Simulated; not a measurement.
Starting geometry of a relaxation: C3H8Ge2, drawn as [CH3][Ge@@H]1[CH]=[C]1[GeH3].

```xyz
13

Ge    -1.0879     0.8225     0.3887
C     -0.0416     1.5483    -0.9028
C      0.6452     0.5618    -0.0825
Ge     2.2664    -0.4088     0.2490
C     -2.0753    -0.7705    -0.1289
H     -1.0301     1.2375     1.8808
H      0.0149     2.2375    -1.7379
H      3.3851     0.1243    -0.6818
H      2.6848    -0.2182     1.7291
H      2.0273    -1.9140    -0.0328
H     -1.5621    -1.6692     0.2708
H     -3.1036    -0.7175     0.2836
H     -2.1231    -0.8336    -1.2355
```
Charge 0, spin multiplicity 1.

Problem. What does the optimisation end at, by PBE0-D3(BJ)/def2-TZVP, restricted?

Solution. After 18 energy evaluations the energy has fallen by 108.6 kJ/mol and the intended bonds are there. The end point (C1): minimum.

Final geometry:
```xyz
13

Ge    -1.1021     0.5414     0.5269
C      0.1072     1.3826    -0.6795
C      0.7530     0.4426    -0.0002
Ge     2.5311    -0.2900     0.1001
C     -2.3753    -0.7913    -0.0945
H     -1.4523     1.2462     1.8428
H      0.3677     2.0993    -1.4518
H      3.4676     0.4106    -0.9029
H      3.0739    -0.1059     1.5264
H      2.4757    -1.7938    -0.2157
H     -2.5003    -1.5762     0.6524
H     -3.3460    -0.3325    -0.2865
H     -2.0004    -1.2328    -1.0177
```

Another start of this set ends 137.3 kJ/mol lower at this level (bonds 2 C–C, 2 C–Ge, 6 C–H, 1 Ge–Ge, 4 Ge–H; C1). Bonds are judged by distance (1.2 times the sum of covalent radii, 1.32 for bridging hydrogen, 1.5 where pieces are held stiffly; atoms across a flat four-ring of two O, N, S or halogen bridges, and doubly bridged s-block atoms, are not joined).
